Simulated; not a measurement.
Consider the ligand exchange at the Sn–N bond: `O=C=[N][Sn]([F])([F])[F]` + HI → `[F][Sn]([F])([F])[I]` + `N=C=O`.

Isolated molecules relaxed with PBE0-D4/def2-TZVP; ΔE leaves out vibrations. CCSD(T)/CBS is the MP2 limit (def2-TZVPP, def2-QZVPP) plus CCSD(T) − MP2 in def2-TZVPP, frozen cores. This one scheme is used for every species. Functionals use def2-TZVPP. Elements past krypton have def2 core potentials. For I, Sn outer-core shells are correlated without core-valence functions, which leaves a few kJ/mol of doubt a bond. One conformer a species, not always the lowest.

```
             level  ΔE (eV)
           PBE0-D4    -0.85
           ωB97X-V    -0.74
           ωB97M-V    -0.77
           r2SCAN0    -0.83
           LC-ωPBE    -0.73
RPA@PBE/def2-TZVPP    -0.59
       HF/def2-SVP    -0.71
      MP2/def2-SVP    -0.69
```

Q: What does CCSD(T)/CBS give? (An estimate is asked.)

A: Computed: -0.79 eV. The listed levels differ from it by -0.06, 0.05, 0.02, -0.04, 0.06, 0.20, 0.08, 0.10 eV.

Largest T1 diagnostic among the species: 0.018.

From BLYP to BHLYP (50 % exact exchange), in def2-TZVPP and without D4, ΔE moves by +0.10 eV. Leaving LDA and LC-ωPBE aside and taking each functional with its dispersion term where it has one, the values, not all of them listed here, spread over 0.15 eV, from PBE-D4 to ωB97X-V.

CCSD(T)/CBS has its own doubt, a few kJ/mol and more with outer-core shells, so smaller differences from it don't rank the levels.

Wall-clock times of runs on species here (2 to 7 atoms): PBE-D4/def2-TZVPP single point (4 runs), 0.4 to 2.2 s each; CCSD(T)/def2-TZVPP single point (4 runs), 0.8 s to 5.9 min each. They ran on 2 to 4 threads of Arm Neoverse V1 or Arm Neoverse V2 (where recorded). Some hosts were shared with other jobs. The program was a development build.
